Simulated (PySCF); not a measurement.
## Cost of excited-state runs on [Co(en)3]2+ (SMILES C1C[NH2]->[Co+2]23(<-[NH2]1)(<-[NH2]CC[NH2]->2)<-[NH2]CC[NH2]->3), doublet, charge +2

Geometry:
```csv
atom,x (Å),y (Å),z (Å)
Co1,0.052,0.000,0.050
N2,0.150,0.000,2.035
C3,1.517,-0.360,2.448
C4,2.461,0.356,1.495
N5,2.038,-0.006,0.131
H6,-0.048,0.936,2.389
H7,-0.507,-0.620,2.506
H8,1.722,-0.083,3.486
H9,1.644,-1.440,2.350
H10,2.365,1.435,1.621
H11,3.501,0.079,1.692
H12,2.388,-0.944,-0.067
H13,2.506,0.611,-0.530
N14,-1.952,0.142,0.099
C15,-2.393,1.510,0.420
C16,-1.565,2.503,-0.392
N17,-0.146,2.277,-0.095
H18,-2.353,-0.108,-0.805
H19,-2.382,-0.498,0.766
H20,-3.456,1.653,0.202
H21,-2.240,1.696,1.483
H22,-1.734,2.337,-1.457
H23,-1.887,3.524,-0.158
H24,0.074,2.713,0.796
H25,0.424,2.751,-0.788
N26,-0.109,-2.277,-0.153
C27,-0.417,-2.498,-1.570
C28,0.395,-1.507,-2.400
N29,0.085,-0.138,-1.955
H30,0.782,-2.719,0.060
H31,-0.800,-2.748,0.421
H32,-0.193,-3.519,-1.896
H33,-1.482,-2.324,-1.731
H34,1.458,-1.700,-2.254
H35,0.170,-1.647,-3.462
H36,-0.820,0.117,-2.348
H37,0.752,0.498,-2.389
```

Total charge +2.

PySCF with density fitting, on 4 threads of an Arm Neoverse V2, shared host. Command: `OMP_NUM_THREADS=4 python excited_run.py task.json out`

(1) How long does this run take, and how much memory?
- open-shell absorption, PBE0/def2-SVP (def2-TZVP on Co); 15 states; Tamm-Dancoff; IEF-PCM water

## Answers

(1) 
```csv
run,level,basis functions,wall time,peak memory (GiB)
open-shell absorption,PBE0/def2-SVP (def2-TZVP on Co),333,8.1 min,3
```
Times from a shared host are rough.
